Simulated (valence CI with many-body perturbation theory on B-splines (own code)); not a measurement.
# Mt²⁶⁺: E2, M1, M2 decay

Calculated by relativistic CI+MBPT: five valence electrons over a frozen Dirac-Fock core [Xe] 4f14 5d10, radial functions for each j: 7 s, 7 p, 7 d, 7 f, 4 g, 2 h, with the one-electron correlation potential Σ1, the two-electron term Σ2, the three-electron term Σ3, Breit, model QED; selected CI, second order for the rest (own B-spline code, finite nucleus).

The last digits are not significant, and no measured levels were compared; by estimate large intervals hold to a few tenths of a per cent, small ones and those within an open d or f shell to about a per cent. Core correlation moves these levels by up to 28000 cm⁻¹, and in measured spectra 5 to 20 % of such shifts remained as error; rates that hang on mixing are uncertain with them. Among the levels kept, up to 400 cm⁻¹ of a level comes from second order outside the variational space, and about a tenth of that is noise between levels of different J, which matters for small intervals. The start configuration was taken from a lighter ion of the sequence.

Lines 1 to 50 of 76 in falling wavelength, among levels below 112150 cm⁻¹, chosen from the decays that carry over 1 % of a level's rate. Wavelengths and rates use the calculated energies. Electric multipoles are in the length gauge, E1 and E2 with the static RPA response of the core. Weak lines are less certain than strong ones. Lines between different terms over intervals too small for the method are left out, as are lines whose strength nearly cancels. The highest levels of a list are the least certain. Branching is blank where the lifetime is uncertain.

Levels are named by their leading jj configuration (3d3/2^4 stands for four electrons in 3d with j = 3/2), which in mixed levels can hold well under half, so a name can repeat and another be missing. Letters in brackets count levels of one name in rising energy.

| λ vac (nm) | Upper | Lower | Type | A (s⁻¹) | Branch % |
| --- | --- | --- | --- | --- | --- |
| 1526 | (5f5/2^3 5f7/2 6s) J=17/2 | (5f5/2^3 5f7/2 6s) J=15/2 [a] | M1 | 7.26e+00 | 44.8 |
| 1495 | (5f5/2^3 5f7/2 6s) J=15/2 [a] | (5f5/2^3 5f7/2 6s) J=13/2 [a] | M1 | 1.15e+01 | 92.8 |
| 983.7 | (5f5/2^3 6s^2) J=3/2 | (5f5/2^4 6s) J=7/2 | M2 | 2.52e-11 |  |
| 815.8 | (5f5/2^3 5f7/2 6s) J=15/2 [b] | (5f5/2^3 5f7/2 6s) J=15/2 [a] | M1 | 1.86e+01 | 6.6 |
| 803.5 | (5f5/2^2 5f7/2 6s^2) J=15/2 | (5f5/2^2 5f7/2 6s^2) J=13/2 | M1 | 1.98e+01 | 93.6 |
| 788.1 | (5f5/2^4 6s) J=9/2 | (5f5/2^4 6s) J=7/2 | M1 | 8.59e+01 | 23.4 |
| 718.1 | (5f5/2^3 6s^2) J=5/2 | (5f5/2^3 6s^2) J=3/2 | M1 | 2.81e+00 | 13.0 |
| 661.4 | (5f5/2^3 5f7/2 6s) J=13/2 [a] | (5f5/2^3 5f7/2 6s) J=11/2 [a] | M1 | 1.75e+02 | 94.7 |
| 636.0 | (5f5/2^3 5f7/2 6s) J=7/2 [c] | (5f5/2^3 5f7/2 6s) J=5/2 [a] | M1 | 7.85e+01 | 1.6 |
| 608.1 | (5f5/2^3 5f7/2 6s) J=13/2 [b] | (5f5/2^3 5f7/2 6s) J=13/2 [a] | M1 | 3.97e+01 | 5.3 |
| 584.9 | (5f5/2^2 5f7/2 6s^2) J=9/2 [b] | (5f5/2^2 5f7/2 6s^2) J=7/2 [b] | M1 | 8.05e+01 | 1.7 |
| 554.1 | (5f5/2^3 5f7/2 6s) J=9/2 [b] | (5f5/2^3 5f7/2 6s) J=9/2 [a] | M1 | 9.11e+01 | 3.3 |
| 527.8 | (5f5/2^3 5f7/2 6s) J=15/2 [b] | (5f5/2^3 5f7/2 6s) J=13/2 [a] | M1 | 3.54e+01 | 12.5 |
| 477.2 | (5f5/2^3 5f7/2 6s) J=7/2 [c] | (5f5/2^3 5f7/2 6s) J=7/2 [a] | M1 | 8.33e+01 | 1.7 |
| 464.2 | (5f5/2^3 5f7/2 6s) J=11/2 [b] | (5f5/2^3 5f7/2 6s) J=9/2 [a] | M1 | 5.31e+01 | 2.1 |
| 464.0 | (5f5/2^2 5f7/2 6s^2) J=13/2 | (5f5/2^2 5f7/2 6s^2) J=11/2 [a] | M1 | 1.95e+02 | 99.1 |
| 449.9 | (5f5/2^3 5f7/2 6s) J=9/2 [c] | (5f5/2^3 5f7/2 6s) J=7/2 [b] | M1 | 1.48e+02 | 2.2 |
| 433.1 | (5f5/2^3 5f7/2 6s) J=9/2 [d] | (5f5/2^3 5f7/2 6s) J=7/2 [b] | M1 | 2.42e+02 | 4.0 |
| 401.0 | (5f5/2^3 5f7/2 6s) J=11/2 [b] | (5f5/2^3 5f7/2 6s) J=11/2 [a] | M1 | 3.65e+01 | 1.4 |
| 341.9 | (5f5/2^2 5f7/2 6s^2) J=11/2 [b] | (5f5/2^2 5f7/2 6s^2) J=9/2 [a] | M1 | 5.60e+01 | 1.9 |
| 332.4 | (5f5/2^3 5f7/2 6s) J=1/2 | (5f5/2^4 6s) J=3/2 | M1 | 8.48e+02 | 36.1 |
| 320.4 | (5f5/2^3 5f7/2 6s) J=3/2 [a] | (5f5/2^4 6s) J=5/2 | M1 | 1.46e+02 | 3.3 |
| 318.7 | (5f5/2^2 5f7/2 6s^2) J=5/2 [a] | (5f5/2^3 6s^2) J=5/2 | M1 | 1.29e+02 | 3.2 |
| 316.8 | (5f5/2^3 5f7/2 6s) J=13/2 [b] | (5f5/2^3 5f7/2 6s) J=11/2 [a] | M1 | 3.04e+02 | 40.7 |
| 312.6 | (5f5/2^2 5f7/2 6s^2) J=3/2 [a] | (5f5/2^3 6s^2) J=5/2 | M1 | 7.23e+01 | 3.6 |
| 310.8 | (5f5/2^3 5f7/2 6s) J=3/2 [d] | (5f5/2^4 6s) J=1/2 | M1 | 1.05e+03 | 24.1 |
| 304.3 | (5f5/2^3 5f7/2 6s) J=11/2 [a] | (5f5/2^4 6s) J=9/2 | M1 | 1.98e+03 | 98.5 |
| 300.7 | (5f5/2^3 5f7/2 6s) J=9/2 [d] | (5f5/2^3 5f7/2 6s) J=7/2 [a] | M1 | 6.55e+01 | 1.1 |
| 292.9 | (5f5/2^3 5f7/2 6s) J=5/2 [a] | (5f5/2^4 6s) J=5/2 | M1 | 1.58e+02 | 2.7 |
| 287.1 | (5f5/2^3 5f7/2 6s) J=11/2 [c] | (5f5/2^3 5f7/2 6s) J=9/2 [a] | M1 | 2.38e+02 | 2.9 |
| 281.1 | (5f5/2^3 5f7/2 6s) J=3/2 [a] | (5f5/2^4 6s) J=3/2 | M1 | 6.36e+02 | 14.4 |
| 280.6 | (5f5/2^2 5f7/2 6s^2) J=9/2 [b] | (5f5/2^2 5f7/2 6s^2) J=9/2 [a] | M1 | 9.54e+01 | 2.0 |
| 275.8 | (5f5/2^3 5f7/2 6s) J=9/2 [a] | (5f5/2^4 6s) J=9/2 | M1 | 1.66e+02 | 2.5 |
| 270.7 | (5f5/2^4 5f7/2) J=7/2 | (5f5/2^5) J=5/2 | M1 | 2.05e+03 | 16.8 |
| 264.7 | (5f5/2^3 6s^2) J=5/2 | (5f5/2^3 6s^2) J=9/2 | E2 | 2.93e-01 | 1.4 |
| 259.8 | (5f5/2^3 5f7/2 6s) J=5/2 [a] | (5f5/2^4 6s) J=3/2 | M1 | 1.72e+02 | 2.9 |
| 259.4 | (5f5/2 5f7/2^2 6s^2) J=13/2 | (5f5/2^2 5f7/2 6s^2) J=13/2 | M1 | 4.55e+02 | 7.3 |
| 255.9 | (5f5/2^3 5f7/2 6s) J=7/2 [b] | (5f5/2^4 6s) J=5/2 | M1 | 2.14e+03 | 84.0 |
| 252.6 | (5f5/2^4 5f7/2) J=7/2 | (5f5/2^2 5f7/2 6s^2) J=5/2 [a] | M1 | 2.30e+02 | 1.9 |
| 242.8 | (5f5/2^3 5f7/2 6s) J=5/2 [b] | (5f5/2^4 6s) J=5/2 | M1 | 3.48e+02 | 17.4 |
| 240.3 | (5f5/2^3 5f7/2 6s) J=9/2 [d] | (5f5/2^3 5f7/2 6s) J=9/2 [a] | M1 | 8.91e+01 | 1.5 |
| 235.2 | (5f5/2^2 5f7/2 6s^2) J=7/2 [b] | (5f5/2^3 6s^2) J=5/2 | M1 | 2.08e+03 | 45.5 |
| 231.3 | (5f5/2^2 5f7/2 6s^2) J=11/2 [b] | (5f5/2^2 5f7/2 6s^2) J=11/2 [a] | M1 | 4.41e+01 | 1.5 |
| 220.8 | (5f5/2^2 5f7/2 6s^2) J=5/2 [a] | (5f5/2^3 6s^2) J=3/2 | M1 | 1.53e+03 | 38.0 |
| 219.6 | (5f5/2^3 5f7/2 6s) J=5/2 [b] | (5f5/2^4 6s) J=3/2 | M1 | 8.39e+02 | 42.0 |
| 217.8 | (5f5/2^2 5f7/2 6s^2) J=3/2 [a] | (5f5/2^3 6s^2) J=3/2 | M1 | 1.51e+03 | 75.7 |
| 209.4 | (5f5/2^2 5f7/2 6s^2) J=11/2 [a] | (5f5/2^3 6s^2) J=9/2 | M1 | 3.39e+03 | 99.9 |
| 208.6 | (5f5/2^5) J=5/2 | (5f5/2^3 6s^2) J=3/2 | M1 | 8.33e+01 | 1.2 |
| 204.3 | (5f5/2^3 5f7/2 6s) J=9/2 [a] | (5f5/2^4 6s) J=7/2 | M1 | 2.28e+03 | 34.2 |
| 200.6 | (5f5/2^3 5f7/2 6s) J=7/2 [c] | (5f5/2^4 6s) J=5/2 | M1 | 1.93e+02 | 3.9 |

Timing: the run behind this needed 27 min (wall time) on one thread of Arm Neoverse V1. The host was shared with other jobs.
